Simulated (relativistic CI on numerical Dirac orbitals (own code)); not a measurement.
**The 74-electron sequence from W I to Ac XVI**

Computed by Dirac-Coulomb-Breit CI, orbitals from a KLI potential per configuration, model QED, valence Slater integrals scaled by 0.9, P86 correlation energy added to each configuration (own radial code, finite nucleus).

CI space (outside the closed core [Kr] 4d10 4f14 5p6): 5s2 5d6, 5s2 5d5 6s, 5s2 5d5 5f, 5s 5d7, 5d8, 5s2 5d4 6s2, 5s2 5d3 5f 6s2. Double excitations out of closed p, d and f shells are left out; levels of such configurations are missing from the list, as are those of other unlisted configurations, and high levels can miss mixing partners.

Energies above each ion's lowest level, in cm⁻¹. Levels are followed by their leading LS label, which can pass from one level to another where the coupling changes.

```tsv
Ion	5s2 5d6 5D_4	5s2 5d6 5D_3	5s2 5d6 5D_1	5s2 5d6 3H_6	5s2 5d6 3F_2
W I					
Re II	16052.8	16526.2	16895.4	33489.9	30196.6
Os III	0.0	3519.3	5562.2	17232.2	18893.5
Ir IV	0.0	5252.8	7875.6	19364.2	22456.0
Pt V	0.0	7028.6	10149.6	21793.1	25774.3
Au VI	0.0	9023.2	12586.4	24408.7	29157.8
Hg VII	0.0	11273.0	15240.3	27222.2	32850.3
Tl VIII	0.0	13798.8	18140.6	30259.0	37166.1
Pb IX	0.0	16615.8	21307.9	33543.6	38266.2
Bi X	0.0	19736.3	24758.3	37096.7	42348.9
At XII	0.0	26927.0	32560.6	45076.0	51118.2
Rn XIII	?	?	?	?	?
Fr XIV	0.0	35443.4	41639.2	54312.2	61005.6
Ra XV	0.0	40220.7	46683.4	59432.3	66428.2
Ac XVI	0.0	45356.4	52078.3	64902.8	72191.9
```

(1) Fill in the row of Rn XIII.

In the calculation the lowest level changes from 5s2 5d5 6s 7S_3 to 5s2 5d6 5D_4 at Os III.

For W I NIST ASD gives another ground level, 5d4 6s2 5D0.

The members near neutrality are the least accurate: they can be off by several eV, miss lower levels of configurations outside the list, or start from a wrong lowest level.

## Answers

(1) 5s2 5d6 5D_4 0.0, 5s2 5d6 5D_3 31015.3, 5s2 5d6 5D_1 36935.2, 5s2 5d6 3H_6 49530.8, 5s2 5d6 3F_2 55908.5 (cm⁻¹).

Run times: 15 timed runs behind this took 1.1 to 1.9 s of wall time each (median 1.2 s), on one thread of Arm Neoverse N1. The hosts were shared, so the times are rough.
